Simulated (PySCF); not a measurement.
Isomers of C5H5FO2.

All values: PBE0/def2-SVPD (PySCF) at GFN2-xTB geometries, gas phase, one conformer each. Core orbitals are frozen in the response; Δα² is half the sum of the squared differences of the principal polarisabilities.

(1) Rank by polarisability anisotropy Δα, highest first.
A. `[CH2:1]=[C:2]([F:3])/[CH:4]=[CH:5]\[C:6](=[O:7])[OH:8]` with C1–C2–C4–C5 169°, C4–C5–C6–O7 123°, C5–C6–O8–H 178°
B. `[O:1]=[C:2]1[O:3][CH2:4][CH:5]=[C:6]1[CH2:7][F:8]` with C5–C6–C7–F8 0°
C. `[O:1]=[CH:2][O:3][C@@H:4]1[CH:5]=[CH:6][C@@H:7]1[F:8]` with O1–C2–O3–C4 3°, C2–O3–C4–C5 -171°
D. `[CH3:1][O:2][c:3]1[cH:4][o:5][c:6]([F:7])[cH:8]1` with C1–O2–C3–C4 180°
E. `[CH3:1][O:2][C:3]1=[CH:4][C:5](=[O:6])[C@H:7]1[F:8]` with C1–O2–C3–C4 -1°

(2) Rank by HOMO energy, highest first.
A. `[O:1]=[CH:2][O:3][C@@H:4]1[CH:5]=[CH:6][C@@H:7]1[F:8]` with O1–C2–O3–C4 3°, C2–O3–C4–C5 -171°
B. `[CH3:1][O:2][c:3]1[cH:4][o:5][c:6]([F:7])[cH:8]1` with C1–O2–C3–C4 180°
C. `[O:1]=[C:2]1[O:3][CH2:4][CH:5]=[C:6]1[CH2:7][F:8]` with C5–C6–C7–F8 0°
D. `[CH3:1][O:2][C:3]1=[CH:4][C:5](=[O:6])[C@H:7]1[F:8]` with C1–O2–C3–C4 -1°

(3) Rank by HOMO–LUMO gap, lowest first.
A. `[CH3:1][O:2][C:3]1=[CH:4][C:5](=[O:6])[C@H:7]1[F:8]` with C1–O2–C3–C4 -1°
B. `[O:1]=[C:2]1[O:3][CH2:4][CH:5]=[C:6]1[CH2:7][F:8]` with C5–C6–C7–F8 0°
C. `[CH2:1]=[C:2]([F:3])/[CH:4]=[CH:5]\[C:6](=[O:7])[OH:8]` with C1–C2–C4–C5 169°, C4–C5–C6–O7 123°, C5–C6–O8–H 178°
D. `[CH3:1][O:2][c:3]1[cH:4][o:5][c:6]([F:7])[cH:8]1` with C1–O2–C3–C4 180°
E. `[O:1]=[CH:2][O:3][C@@H:4]1[CH:5]=[CH:6][C@@H:7]1[F:8]` with O1–C2–O3–C4 3°, C2–O3–C4–C5 -171°

Answers

(1) A (7.94 Å³), E (5.61 Å³), B (4.87 Å³), D (4.64 Å³), C (3.10 Å³).

(2) B (-6.23 eV), D (-7.32 eV), A (-8.20 eV), C (-8.33 eV).

(3) C (5.53 eV), A (6.19 eV), D (6.48 eV), B (6.85 eV), E (7.43 eV).

All values together:

```json
{"SMILES": "C=C(F)/C=C\\C(=O)O", "μ (D)": "2.96", "HOMO (eV)": "-7.35", "LUMO (eV)": "-1.82", "α (Å³)": "10.88", "Δα (Å³)": "7.94"}
{"SMILES": "COc1coc(F)c1", "μ (D)": "2.37", "HOMO (eV)": "-6.23", "LUMO (eV)": "0.25", "α (Å³)": "9.53", "Δα (Å³)": "4.64"}
{"SMILES": "O=C1OCC=C1CF", "μ (D)": "3.58", "HOMO (eV)": "-8.33", "LUMO (eV)": "-1.48", "α (Å³)": "9.43", "Δα (Å³)": "4.87"}
{"SMILES": "O=CO[C@@H]1C=C[C@@H]1F", "μ (D)": "3.03", "HOMO (eV)": "-8.20", "LUMO (eV)": "-0.77", "α (Å³)": "9.37", "Δα (Å³)": "3.10"}
{"SMILES": "COC1=CC(=O)[C@H]1F", "μ (D)": "5.90", "HOMO (eV)": "-7.32", "LUMO (eV)": "-1.13", "α (Å³)": "9.90", "Δα (Å³)": "5.61"}
```

Conformers: `[CH2:1]=[C:2]([F:3])/[CH:4]=[CH:5]\[C:6](=[O:7])[OH:8]` with C1–C2–C4–C5 169°, C4–C5–C6–O7 123°, C5–C6–O8–H 178°; `[CH3:1][O:2][c:3]1[cH:4][o:5][c:6]([F:7])[cH:8]1` with C1–O2–C3–C4 180°; `[O:1]=[C:2]1[O:3][CH2:4][CH:5]=[C:6]1[CH2:7][F:8]` with C5–C6–C7–F8 0°; `[O:1]=[CH:2][O:3][C@@H:4]1[CH:5]=[CH:6][C@@H:7]1[F:8]` with O1–C2–O3–C4 3°, C2–O3–C4–C5 -171°; `[CH3:1][O:2][C:3]1=[CH:4][C:5](=[O:6])[C@H:7]1[F:8]` with C1–O2–C3–C4 -1°.

Cost: 5 timed runs behind this (TDDFT PBE0/def2-SVPD; inputs of 13 atoms) needed 24 to 41 s of wall time each (median 33 s), on one thread of various Arm Neoverse and Intel Xeon processors (where recorded). Some hosts were shared, so the times are rough.
